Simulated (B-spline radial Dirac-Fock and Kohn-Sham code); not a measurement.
## U³⁺: eigenvalues, ΔSCF and the reference

System: the U³⁺ ion, 1s2 2s2 2p6 3s2 3p6 3d10 4s2 4p6 4d10 4f14 5s2 5p6 5d10 5f3 6s2 6p6.

The density-functional columns are spherical, spin-unpolarised Dirac-Kohn-Sham results without Breit or QED terms: −ε is minus the orbital energy of the initial state and ΔSCF the difference of two total energies. The reference in the last column comes from Dirac-Fock ΔSCF + Breit + QED. All numbers are from a radial atomic solver, in eV; a selection of levels is shown. The Kohn-Sham columns are given as differences from the reference. For the 1s level of heavy atoms much of the gap between ΔSCF and the reference is the Breit and QED part, -735.9 eV here; for other levels the error of the functional can be larger.

| level | LDA −ε − DF | LDA ΔSCF − DF | PBE −ε − DF | PBE ΔSCF − DF | Dirac-Fock |
| --- | --- | --- | --- | --- | --- |
| K | -38.9 | +731.7 | +45.8 | +819.5 | 115622.4 |
| L1 | -185.6 | -36.8 | -171.8 | -23.4 | 21794.5 |
| L2 | -112.3 | +82.8 | -105.4 | +89.6 | 20978.9 |
| L3 | -153.2 | -1.8 | -150.2 | +0.9 | 17197.1 |
| M1 | -116.1 | -70.5 | -112.4 | -66.9 | 5587.6 |
| M2 | -91.5 | -41.9 | -89.9 | -40.4 | 5219.3 |
| M3 | -93.1 | -50.6 | -92.5 | -50.1 | 4340.3 |
| M4 | -68.3 | -16.9 | -68.5 | -17.2 | 3760.3 |
| M5 | -71.2 | -22.2 | -71.5 | -22.5 | 3584.3 |
| N1 | -69.3 | -48.4 | -67.5 | -46.6 | 1479.2 |
| N2 | -58.7 | -37.7 | -57.8 | -36.9 | 1312.7 |
| N3 | -57.4 | -38.3 | -56.5 | -37.4 | 1081.6 |
| N4 | -42.5 | -23.3 | -42.4 | -23.2 | 815.5 |
| N5 | -42.3 | -23.6 | -42.2 | -23.5 | 773.0 |
| N6 | -21.1 | -1.7 | -21.5 | -2.1 | 421.3 |
| N7 | -21.5 | -2.3 | -21.9 | -2.7 | 410.6 |
| O1 | -26.5 | -15.4 | -26.7 | -15.7 | 357.6 |
| O2 | -20.7 | -9.9 | -21.1 | -10.3 | 291.0 |
| O3 | -21.5 | -11.5 | -21.5 | -11.5 | 237.0 |
| O4 | -10.2 | -1.0 | -10.4 | -1.2 | 136.3 |
| O5 | -10.3 | -1.2 | -10.4 | -1.4 | 128.2 |
| O6,7 | -3.9 | +3.0 | -4.2 | +2.7 | 29.71 |
| P1 | -8.5 | -1.8 | -8.8 | -2.2 | 78.87 |
| P2 | -4.7 | +1.5 | -5.0 | +1.2 | 57.32 |
| P3 | -4.4 | +1.3 | -4.6 | +1.1 | 47.73 |

Values without a named source are computed, but for edge energies of neutral atoms, which are taken from tables.
